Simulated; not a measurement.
Reactions of C2H8BrNOSi, SMILES `CC[Si](N)(O)Br`.

Isolated molecules relaxed with PBE0-D4/def2-TZVP; ΔE leaves out vibrations. CBS: MP2 limit from def2 TZ/QZ plus the TZ coupled-cluster correction, frozen cores. This one scheme is used for every species. Functionals use def2-TZVPP. Triplets are unrestricted, without spin–orbit coupling. For Br outer-core shells are correlated without core-valence functions, which leaves a few kJ/mol of doubt a bond. Scalar relativity is left out up to krypton. Each species was taken in one conformer, which may not be the lowest.

```tsv
reaction	CCSD/CBS(def2) (eV)	ωB97X-V (eV)	PBE-D4 (eV)	CCSD(T)/CBS(def2) (eV)
`CC[Si](N)(O)Br` + CH₄ → `C[Si](N)(O)Br` + `CC`	-0.05	-0.04	-0.04	-0.03
`CC[Si](N)(O)Br` → `[CH2]` (triplet) + `C[Si](N)(O)Br`	4.27	4.50	4.44	4.39
`CC[Si](N)(O)Br` + CH₃OH → `CCOC` + `N[SiH](O)Br`	0.71	0.65	0.69	0.73
`CC[Si](N)(O)Br` + `FC(F)[SiH3]` → `C[SiH2]C(F)F` + `C[Si](N)(O)Br`	-0.60	-0.59	-0.61	-0.60
`CC[Si](N)(O)Br` → `CCN` + `O[Si]Br`	2.91	2.94	2.66	2.91
`CC[Si](N)(O)Br` + HCl → `CC[Si](N)(O)Cl` + HBr	-0.04	-0.08	-0.07	-0.04
`CC[Si](N)(O)Br` → `N[Si]Br` + `CCO`	3.33	3.34	3.06	3.33
`CC[Si](N)(O)Br` + H₂ → `N[SiH](O)Br` + `CC`	-0.22	-0.19	-0.14	-0.16
`CC[Si](N)(O)Br` → `CCBr` + `N[Si]O`	3.04	3.10	2.89	3.05
`CC[Si](N)(O)Br` + `[SiH3][AlH][Br]` → `[CH3][Al]([SiH3])[Br]` + `C[Si](N)(O)Br`	-0.63	-0.60	-0.66	-0.64
```

Largest T1 diagnostic: 0.014, for `N[Si]O`.

Wall-clock times of runs on species here: PBE0-D4/def2-TZVP vibrational analysis (18 runs), 0.15 s to 5.2 min each. They ran on 2 to 4 threads of various AMD EPYC, Arm Neoverse and Intel Xeon processors (where recorded), plus one NVIDIA H100 GPU for one of the runs. Some shared hosts and GPUs; development build.
